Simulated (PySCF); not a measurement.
Isomers of C5H15NSSi.

All values: PBE0/pcSseg-1 (PySCF) at GFN2-xTB geometries, gas phase, one conformer each.

Problem. Rank by dipole moment, highest first.
A. `[CH3:1][CH:2]([CH3:3])[CH2:4][N:5]([CH3:6])[SiH2:7][SH:8]` with C1–C2–C4–N5 -175°, C2–C4–N5–C6 -100°, C4–N5–Si7–S8 27°, N5–Si7–S8–H 170°
B. `[CH3:1][CH2:2][NH:3][SiH2:4][S:5][CH:6]([CH3:7])[CH3:8]` with C1–C2–N3–Si4 -86°, C2–N3–Si4–S5 175°, N3–Si4–S5–C6 176°, Si4–S5–C6–C7 154°
C. `[CH3:1][NH:2][SiH2:3][S:4][CH2:5][CH:6]([CH3:7])[CH3:8]` with C1–N2–Si3–S4 180°, N2–Si3–S4–C5 66°, Si3–S4–C5–C6 -177°, S4–C5–C6–C7 -61°
D. `[CH3:1][C:2]([CH3:3])([CH2:4][NH2:5])[CH2:6][S:7][SiH3:8]` with C1–C2–C4–N5 -57°, C2–C4–N5–H 172° and -70°, C1–C2–C6–S7 180°, C2–C6–S7–Si8 -178°

Solution. C (2.13 D), A (1.62 D), B (1.24 D), D (0.42 D).

Problem. Rank by LUMO energy, lowest first.
A. `[CH3:1][NH:2][SiH2:3][S:4][CH2:5][CH:6]([CH3:7])[CH3:8]` with C1–N2–Si3–S4 180°, N2–Si3–S4–C5 66°, Si3–S4–C5–C6 -177°, S4–C5–C6–C7 -61°
B. `[CH3:1][CH2:2][NH:3][SiH2:4][S:5][CH:6]([CH3:7])[CH3:8]` with C1–C2–N3–Si4 -86°, C2–N3–Si4–S5 175°, N3–Si4–S5–C6 176°, Si4–S5–C6–C7 154°
C. `[CH3:1][C:2]([CH3:3])([CH2:4][NH2:5])[CH2:6][S:7][SiH3:8]` with C1–C2–C4–N5 -57°, C2–C4–N5–H 172° and -70°, C1–C2–C6–S7 180°, C2–C6–S7–Si8 -178°

Solution. B (0.15 eV), C (0.27 eV), A (0.57 eV).

All values together:

| SMILES | μ (D) | HOMO (eV) | LUMO (eV) | lowest IAO charge (e) | highest IAO charge (e) | lowest Hirshfeld charge (e) | highest Hirshfeld charge (e) |
| --- | --- | --- | --- | --- | --- | --- | --- |
| CCN[SiH2]SC(C)C | 1.24 | -6.61 | 0.15 | -0.675 (N) | +0.830 (Si) | -0.242 (N) | +0.330 (Si) |
| CC(C)(CN)CS[SiH3] | 0.42 | -6.56 | 0.27 | -0.578 (N) | +0.549 (Si) | -0.226 (N) | +0.292 (Si) |
| CC(C)CN(C)[SiH2]S | 1.62 | -6.37 | 0.50 | -0.517 (N) | +0.828 (Si) | -0.172 (N) | +0.341 (Si) |
| CN[SiH2]SCC(C)C | 2.13 | -6.66 | 0.57 | -0.687 (N) | +0.823 (Si) | -0.246 (N) | +0.335 (Si) |

Conformers: `[CH3:1][CH2:2][NH:3][SiH2:4][S:5][CH:6]([CH3:7])[CH3:8]` with C1–C2–N3–Si4 -86°, C2–N3–Si4–S5 175°, N3–Si4–S5–C6 176°, Si4–S5–C6–C7 154°; `[CH3:1][C:2]([CH3:3])([CH2:4][NH2:5])[CH2:6][S:7][SiH3:8]` with C1–C2–C4–N5 -57°, C2–C4–N5–H 172° and -70°, C1–C2–C6–S7 180°, C2–C6–S7–Si8 -178°; `[CH3:1][CH:2]([CH3:3])[CH2:4][N:5]([CH3:6])[SiH2:7][SH:8]` with C1–C2–C4–N5 -175°, C2–C4–N5–C6 -100°, C4–N5–Si7–S8 27°, N5–Si7–S8–H 170°; `[CH3:1][NH:2][SiH2:3][S:4][CH2:5][CH:6]([CH3:7])[CH3:8]` with C1–N2–Si3–S4 180°, N2–Si3–S4–C5 66°, Si3–S4–C5–C6 -177°, S4–C5–C6–C7 -61°.

Timing: 4 timed runs behind this (PBE0/pcSseg-1 NMR shielding; inputs of 23 atoms) took 68 s to 2 min of wall time each, on one thread of various Arm Neoverse and Intel Xeon processors. The hosts were shared with other jobs, which can slow a run.
